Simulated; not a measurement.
Reactions of C3H8Cl3NTi (`CC(C)[NH][Ti]([Cl])([Cl])[Cl]`).

Gas-phase electronic energies from the program, PBE0-D4/def2-TZVP geometries. CCSD(T)/CBS is the MP2 limit (def2-TZVPP, def2-QZVPP) plus CCSD(T) − MP2 in def2-TZVPP, frozen cores. This one scheme is used for every species. DFT in def2-TZVPP. def2 core potentials past Kr. For In, Se, Ti outer-core shells are correlated without core-valence functions, which leaves a few kJ/mol of doubt a bond. Scalar relativity is left out up to krypton. One conformer a species, not always the lowest.

```
                                                                                               reaction  B2PLYP (eV)  ωB97X-V (eV)
`CC(C)[NH][Ti]([Cl])([Cl])[Cl]` + `[NH2][InH][Cl]` → `CC(C)[NH][InH][Cl]` + `[NH2][Ti]([Cl])([Cl])[Cl]`         0.19          0.17
                                 `CC(C)[NH][Ti]([Cl])([Cl])[Cl]` → `[NH2][Ti]([Cl])([Cl])[Cl]` + `C=CC`         0.84          1.08
           `CC(C)[NH][Ti]([Cl])([Cl])[Cl]` + `BNC(C)C` → `BN(C(C)C)C(C)C` + `[NH2][Ti]([Cl])([Cl])[Cl]`         0.27          0.18
                        `CC(C)[NH][Ti]([Cl])([Cl])[Cl]` + CH₃OH → `C[O][Ti]([Cl])([Cl])[Cl]` + `CC(C)N`        -0.70         -0.65
                          `CC(C)[NH][Ti]([Cl])([Cl])[Cl]` + H₂S → `[SH][Ti]([Cl])([Cl])[Cl]` + `CC(C)N`        -0.04          0.12
                `CC(C)[NH][Ti]([Cl])([Cl])[Cl]` + `CC(C)N` → `CC(C)[NH][Ti]([Cl])([Cl])[NH]C(C)C` + HCl         0.78          0.69
                        `CC(C)[NH][Ti]([Cl])([Cl])[Cl]` + CH₃SH → `C[S][Ti]([Cl])([Cl])[Cl]` + `CC(C)N`        -0.13          0.05
                          `CC(C)[NH][Ti]([Cl])([Cl])[Cl]` + HCl → `[Cl][Ti]([Cl])([Cl])[Cl]` + `CC(C)N`        -0.60         -0.47
                   `CC(C)[NH][Ti]([Cl])([Cl])[Cl]` + `CCNC` → `CC[N](C)[Ti]([Cl])([Cl])[Cl]` + `CC(C)N`        -0.14         -0.11
                    `CC(C)[NH][Ti]([Cl])([Cl])[Cl]` + `C[SeH]` → `C[Se][Ti]([Cl])([Cl])[Cl]` + `CC(C)N`        -0.23          0.00
```

Q: Give the CCSD(T)/CBS values in the same order. (Best estimate.)

A: Computed: 0.20, 1.04, 0.23, -0.52, 0.11, 0.62, -0.01, -0.42, -0.17, -0.11 eV.

Largest T1 diagnostic: 0.026, for `[SH][Ti]([Cl])([Cl])[Cl]`, so its coupled-cluster energy is less sure.

Wall times of runs on species here (2 to 27 atoms): PBE0-D4/def2-TZVPP single point (21 runs), 0.2 to 12 s each on 2 to 11 threads, plus one NVIDIA H100 GPU for 6 of the runs; CCSD(T)/def2-QZVPP single point (4 runs), 0.95 to 87 s each on 2 to 4 threads; MP2/def2-QZVPP single point (17 runs), 7.5 to 34 s each on 2 to 11 threads, plus one NVIDIA H100 GPU for 6 of the runs; PBE0-D4/def2-TZVP vibrational analysis (18 runs), 1.5 s to 4.6 min each on 2 to 8 threads, plus one NVIDIA H100 GPU for 3 of the runs. They ran on various AMD EPYC, Arm Neoverse and Intel Xeon processors (where recorded). Some hosts and some GPUs were shared, and the program was a development build.
